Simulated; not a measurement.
Charge is removed step by step from the 5s down level of Lv, starting from [Kr] 4d10 4f14 5s(up 1, down 1) 5p6 5d10 5f14 6s2 6p6 6d10 7s2 7p4. Calculated with a radial shooting solver on a logarithmic mesh with Libxc functionals: scalar-relativistic Kohn-Sham, r2SCAN, spin-polarised, spherical densities, finite nucleus; open shells are filled with parallel spins first (spin-orbit coupling, left out, can overturn this in heavy ions); meta-GGA in the generalised Kohn-Sham scheme; Fermi nuclear charge, rms radius 6.12 fm (estimated from 0.836 A^(1/3) + 0.57 fm).

removed (e)  E - E(0) (eV)  eigenvalue (eV)  E minus straight line (eV)
0                    0.000          -946.92                       0.000
0.125               118.32          -950.23                      -1.479
0.25                237.06          -953.57                      -2.542
0.375               356.21          -956.94                      -3.187
0.5                 475.79          -960.34                      -3.409
0.625               595.79          -963.76                      -3.204
0.75                716.23          -967.22                      -2.570
0.875               837.09          -970.70                      -1.503
1                   958.39          -974.20                       0.000

Removing the whole electron costs 958.39 eV by Delta-SCF, against 946.92 eV from minus the eigenvalue at the starting occupation. Slater's transition state (half an electron removed) gives 960.34 eV. Integrating minus the eigenvalue over the occupation (Janak's theorem) gives 960.41 eV. In this scalar-relativistic scheme the density is built from large components alone, so the theorem holds only approximately. The mean slope of the eigenvalue, de/dn, is 27.3 eV per electron.

Timing: 9 timed runs behind this took 0.3 to 0.33 s of wall time each (median 0.32 s), on one thread of AMD EPYC 7R43. The hosts were shared, so the times are rough.
